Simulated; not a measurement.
A set of 12 reactions (group exchange), with CCSD(T)/CBS values in kJ/mol:

```
                                                                          reaction      ΔE
        `[SiH3][O][AlH][SiH3]` + `C[SiH2]F` → `F[SiH2]C[SiH3]` + `[OH][AlH][SiH3]`   105.4
`[CH3][AlH][SiH2][SbH2]` + `[BH2][AlH2]` → `[BH2][AlH][AlH][CH3]` + `[SiH3][SbH2]`    23.6
 `C[SiH]([SiH3])[AsH2]` + `[F][GaH][Cl]` → `[F][Ga]([SiH3])[Cl]` + `C[SiH2][AsH2]`   -23.9
                `C=N[C](=C)[GeH3]` + `CC(C)C#N` → `C[CH]([GeH3])C#N` + `C=NC(=C)C`    -8.2
               `C=[CH][GeH]([NH2])[Cl]` + `SBCl` → `C=CB(S)Cl` + `[NH2][GeH2][Cl]`   -20.6
                    `COC(F)[SeH]` + `[F][GeH2][F]` → `[F][GeH]([F])[SeH]` + `COCF`  -112.7
                                 `C=CCB(Cl)Cl` + GeH₄ → `C=C[CH2][GeH3]` + `ClBCl`    19.3
                             `C[O][SnH2][SeH]` + `CBC` → `CBC[SeH]` + `C[O][SnH3]`   115.4
                                   `C=C[Se][SiH2]C` + BH₃ → `B[Se]C=C` + `C[SiH3]`   -43.4
                       `C[B](C)[SnH3]` + `CB[SiH3]` → `[SiH3]B[CH2][SnH3]` + `CBC`   -28.0
              `F[SiH](F)[NH][GeH3]` + `C=C=CC` → `C=C=C[CH2][GeH3]` + `N[SiH](F)F`    23.7
   `N=[C](Cl)[GeH3]` + `O[C@@H]1S[Si@H]1F` → `F[Si@H]1S[C@@H]1[GeH3]` + `N=C(O)Cl`   -78.7
```

Computed with an electronic-structure code on PBE0-D4/def2-TZVP structures; ΔE is electronic, products minus reactants. CBS: MP2 limit from def2 TZ/QZ plus the TZ coupled-cluster correction, frozen cores. This one scheme is used for every species. Functionals use def2-TZVPP. B3LYP here is the variant with VWN-RPA as its local correlation; programs differ in this. def2 core potentials past Kr. For As, Ga, Ge, Sb, Se, Sn outer-core shells are correlated without core-valence functions, which leaves a few kJ/mol of doubt a bond. Scalar relativity is left out up to krypton. One conformer a species, not always the lowest. Close contacts that the SMILES don't draw, and that count in the energies: Se···B 2.35 Å in `CBC[SeH]`.

Q: Give the mean, mean absolute and largest difference (level minus CCSD(T)/CBS, kJ/mol) for: PBE-D4, r2SCAN-D4, PBE0-D4, ωB97X-V, r2SCAN, B3LYP, HF/def2-TZVPP, MP2/def2-TZVPP, SCS-MP2/def2-TZVPP, CCSD/def2-TZVPP, HF/def2-QZVPP, SCS-MP2/def2-QZVPP, HF/CBS(def2), MP2/CBS(def2). (Best estimate.)

A: Computed: 
```
             level  mean  mean absolute  largest
            PBE-D4  -2.3            6.0    -13.4
         r2SCAN-D4  -0.9            3.3     -7.5
           PBE0-D4  -1.7            4.4     -7.6
           ωB97X-V   0.2            3.4      7.4
            r2SCAN  -1.3            3.5     -8.1
             B3LYP  -1.1            6.5    -16.8
     HF/def2-TZVPP   1.9           12.0    -31.9
    MP2/def2-TZVPP  -2.0            3.3    -12.7
SCS-MP2/def2-TZVPP  -1.0            3.3    -10.3
   CCSD/def2-TZVPP  -1.0            3.3    -10.0
     HF/def2-QZVPP   2.4           12.2    -31.8
SCS-MP2/def2-QZVPP  -0.1            2.5      6.8
      HF/CBS(def2)   2.5           12.2    -31.8
     MP2/CBS(def2)  -0.7            3.2     -8.2
```

The largest T1 diagnostic in the set is 0.014, for `[CH3][AlH][SiH2][SbH2]` (customary mark 0.02).

CCSD(T)/CBS is a level of theory with its own doubt, and the functionals carry their triple-zeta basis error, so these figures describe this set and don't rank the functionals.

Wall times of runs on species here (4 to 13 atoms): PBE-D4/def2-TZVPP single point (47 runs), 0.65 to 7 s each on 2 to 4 threads, plus one NVIDIA H100 GPU for 2 of the runs; r2SCAN-D4/def2-TZVPP single point (47 runs), 0.9 to 9 s each on 2 to 4 threads, plus one NVIDIA H100 GPU for 2 of the runs; wB97X-V/def2-TZVPP single point (47 runs), 1.3 to 18 s each on 2 to 4 threads, plus one NVIDIA H100 GPU for 2 of the runs; MP2/def2-QZVPP single point (39 runs), 6 to 34 s each on 2 to 4 threads, plus one NVIDIA H100 GPU for 3 of the runs; PBE0-D4/def2-TZVP relaxation (47 runs), 2 to 94 s each on 2 to 4 threads, plus one NVIDIA H100 GPU for 2 of the runs; PBE0-D4/def2-TZVP vibrational analysis (33 runs), 3.5 s to 7.6 min each on 2 to 4 threads. They ran on various AMD EPYC, Arm Neoverse and Intel Xeon processors (where recorded). Some hosts and some GPUs were shared with other jobs. The program was a development build.
